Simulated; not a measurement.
Task: These are the eigenvalues of the occupied orbitals of an atom or ion with whole-number occupations (eV). Method: Dirac Kohn-Sham, revPBE, spin-unpolarised, spherical densities, finite nucleus; Fermi nuclear charge, rms radius of each element as measured or else 0.836 A^(1/3) + 0.57 fm; computed with a radial shooting solver on a logarithmic mesh with Libxc functionals.

| orbital | eigenvalue |
|---|---|
| 1s1/2 | -93066.52 |
| 2s1/2 | -16806.77 |
| 2p1/2 | -16163.85 |
| 2p3/2 | -13707.86 |
| 3s1/2 | -4100.650 |
| 3p1/2 | -3808.001 |
| 3p3/2 | -3256.206 |
| 3d3/2 | -2775.525 |
| 3d5/2 | -2658.987 |
| 4s1/2 | -976.0074 |
| 4p1/2 | -847.8127 |
| 4p3/2 | -710.9335 |
| 4d3/2 | -502.1267 |
| 4d5/2 | -476.5781 |
| 4f5/2 | -205.0459 |
| 5s1/2 | -200.2367 |
| 4f7/2 | -199.0669 |
| 5p1/2 | -155.0764 |
| 5p3/2 | -127.9578 |
| 5d3/2 | -64.0585 |
| 5d5/2 | -60.5691 |
| 6s1/2 | -43.4432 |
| 6p1/2 | -32.5383 |
| 6p3/2 | -28.8853 |

Which element is it, and in what charge state? The configuration may be excited. Open shells, if any, are shared by 2j + 1.

Result: Z = 84, polonium, charge +3: Po3+ in [Hg] 6p1. The list shows which subshells hold electrons but not how many an open one holds; the 1s level, -3420.1 hartree, gives Z - s = 82.7 by -(Z - s)^2/2, which with screening and relativity narrows Z to a few neighbours, and the depths of the outer levels then fix element, charge and occupations together.

Timing: the calculation behind this took 0.27 s of wall time on one thread (processor not recorded).
